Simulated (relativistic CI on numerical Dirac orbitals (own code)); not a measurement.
## Inner-shell lines of Db75+

Calculated at this level of theory: Dirac-Coulomb-Breit CI, separate exchange-only KLI orbitals for each configuration, model QED (radiative potential, 1s self-energy scaled to tabulated hydrogen-like ionisation energies), valence Slater integrals scaled by 0.85 (own radial code, finite nucleus).

Configurations in the expansion (outside the closed core [Ne] 3s2 3d10): 3p⁶4s², 3p⁵4s²4d, 3p⁵4s²5s, 3p⁵4s²5d, 3p⁵4s4p5d, 3p⁶4s4p, 3p⁵4s4p5s. Levels of other configurations are missing.

The table holds the strongest lines. The upper levels have an inner-shell vacancy. Auger decay, open to those above the ionisation limit, is not computed, and radiative decays to configurations outside the model are missing too. Absolute energies can be off by a few tenths of a per cent, and at this charge the scaling can make term splittings too narrow, so close lines can change order. LS names give the leading component, which can be well under half, for lower levels too. Brackets number the levels in order of energy.

| λ (Å) | Upper | Lower | A (s⁻¹) | gA (s⁻¹) |
| --- | --- | --- | --- | --- |
| 2.17101 | 3p⁵4s²4d ¹P°1 [12] | 3p⁶4s² ¹S0 [1] | 6.37e+14 | 1.91e+15 |
| 1.65975 | 3p⁵4s²4d ³D°1 [25] | 3p⁶4s² ¹S0 [1] | 2.23e+14 | 6.70e+14 |
| 1.60131 | 3p⁵4s4p5d ³D1 [56] | 3p⁶4s4p ³P°1 [3] | 2.56e+14 | 7.69e+14 |
| 1.60129 | 3p⁵4s4p5d ³P2 [57] | 3p⁶4s4p ³P°1 [3] | 1.43e+14 | 7.14e+14 |
| 1.60118 | 3p⁵4s4p5d ³D1 [52] | 3p⁶4s4p ³P°0 [2] | 3.26e+14 | 9.79e+14 |
| 1.6007 | 3p⁵4s4p5d ³D2 [63] | 3p⁶4s4p ³P°1 [3] | 1.83e+14 | 9.16e+14 |
| 1.60054 | 3p⁵4s²5d ¹P°1 [33] | 3p⁶4s² ¹S0 [1] | 3.44e+14 | 1.03e+15 |
| 1.60033 | 3p⁵4s4p5d ³D3 [107] | 3p⁶4s4p ³P°2 [4] | 6.30e+13 | 4.41e+14 |
| 1.60005 | 3p⁵4s4p5d ³P2 [108] | 3p⁶4s4p ³P°2 [4] | 1.91e+14 | 9.55e+14 |
| 1.59962 | 3p⁵4s4p5d ³S1 [110] | 3p⁶4s4p ³P°2 [4] | 3.20e+14 | 9.59e+14 |
| 1.59958 | 3p⁵4s4p5d ¹D2 [124] | 3p⁶4s4p ¹P°1 [5] | 1.81e+14 | 9.04e+14 |
| 1.59952 | 3p⁵4s4p5d ³D3 [111] | 3p⁶4s4p ³P°2 [4] | 1.40e+14 | 9.77e+14 |
| 1.59947 | 3p⁵4s4p5d ¹P1 [126] | 3p⁶4s4p ¹P°1 [5] | 3.32e+14 | 9.97e+14 |
| 1.59939 | 3p⁵4s4p5d ³P2 [112] | 3p⁶4s4p ³P°2 [4] | 1.15e+14 | 5.77e+14 |
| 1.59842 | 3p⁵4s4p5d ³D3 [116] | 3p⁶4s4p ³P°2 [4] | 8.51e+13 | 5.96e+14 |
| 1.29606 | 3p⁵4s4p5d ³F2 [149] | 3p⁶4s4p ³P°1 [3] | 8.12e+13 | 4.06e+14 |
| 1.29533 | 3p⁵4s²5d ³D°1 [143] | 3p⁶4s² ¹S0 [1] | 1.49e+14 | 4.47e+14 |
| 1.29456 | 3p⁵4s4p5d ³D2 [174] | 3p⁶4s4p ³P°2 [4] | 1.03e+14 | 5.15e+14 |
| 1.29451 | 3p⁵4s4p5d ³D3 [175] | 3p⁶4s4p ³P°2 [4] | 1.46e+14 | 1.02e+15 |
| 1.29449 | 3p⁵4s4p5d ³F2 [181] | 3p⁶4s4p ¹P°1 [5] | 1.43e+14 | 7.17e+14 |

The calculation behind this took 0.57 s of wall time on one thread (processor not recorded).
